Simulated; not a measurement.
Someone proposes this structure and relaxes it. [GaHF]+, start shape: bent 150.

```xyz
3

Ga     0.0870     0.0000    -0.2977
H      1.6229     0.0000     0.1139
F     -1.7098     0.0000     0.1838
```
Charge +1, spin multiplicity 1.

Q: Describe the outcome of relaxing it with frozen-core CCSD(T)/def2-TZVP, restricted.

A: After 7 energy evaluations the energy has fallen by 0.71 eV and the intended bonds are there, in a shape that is linear. The end point (C∞v): minimum.

Final geometry:
Bond lengths (Å): Ga1–H2 1.514, Ga1–F3 1.671; angles (°): H2–Ga1–F3 180.0.

Bonds are judged by distance (1.2 times the sum of covalent radii, 1.32 for bridging hydrogen, 1.5 where pieces are held stiffly; atoms across a flat four-ring of two O, N, S or halogen bridges, and doubly bridged s-block atoms, are not joined).
